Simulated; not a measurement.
Rb3+, 34 electrons, occupied as [Ar] 3d9 4s2 4p4 4f1 (not the ground configuration).

Calculated with a radial shooting solver on a logarithmic mesh with Libxc functionals: Dirac Kohn-Sham, PBEsol, spin-unpolarised, spherical densities, finite nucleus; open shells are shared between the two j in proportion to 2j + 1; Fermi nuclear charge, rms radius 4.2036 fm.

Energy parts (eV):
part                       energy
total                  -80865.853
kinetic                 83173.422
electron-nucleus      -193438.572
Hartree                 32028.992
exchange-correlation    -2629.695

Orbitals (lengths in bohr, moments of r in powers of bohr):
| orbital | occ. | eigenvalue (eV) | <r^2> |
|---|---|---|---|
| 1s1/2 | 2 | -15082.19 | 0.002189 |
| 2s1/2 | 2 | -2072.028 | 0.03725 |
| 2p1/2 | 2 | -1885.895 | 0.02847 |
| 2p3/2 | 4 | -1825.179 | 0.02988 |
| 3s1/2 | 2 | -357.2743 | 0.2940 |
| 3p1/2 | 2 | -290.5688 | 0.2983 |
| 3p3/2 | 4 | -281.1857 | 0.3100 |
| 3d3/2 | 3.6 | -164.6758 | 0.3131 |
| 3d5/2 | 5.4 | -163.0414 | 0.3172 |
| 4s1/2 | 2 | -74.3692 | 1.990 |
| 4p1/2 | 1.33333 | -56.6497 | 2.418 |
| 4p3/2 | 2.66667 | -55.3694 | 2.498 |
| 4d3/2 | 0 | -29.6419 | 4.356 |
| 4d5/2 | 0 | -29.5003 | 4.395 |
| 4f5/2 | 0.428571 | -12.1358 | 16.54 |
| 4f7/2 | 0.571429 | -12.1344 | 16.54 |
| 5s1/2 | 0 | -24.5841 | 10.62 |
| 5p1/2 | 0 | -19.9130 | 13.75 |
| 5p3/2 | 0 | -19.6609 | 14.09 |
| 5f5/2 | 0 | -7.0400 | 58.50 |
| 5f7/2 | 0 | -7.0391 | 58.52 |

The highest occupied level is 4f7/2 at -12.134 eV. The configuration is held as typed, so some empty levels lie below it. Summed over all electrons, <r^2> = 35.92 bohr^2, which gives a Langevin (diamagnetic) susceptibility term of -28.5 x 10^-6 cm^3/mol.

Run time: the run behind this took 3.9 s on one thread (processor not recorded).
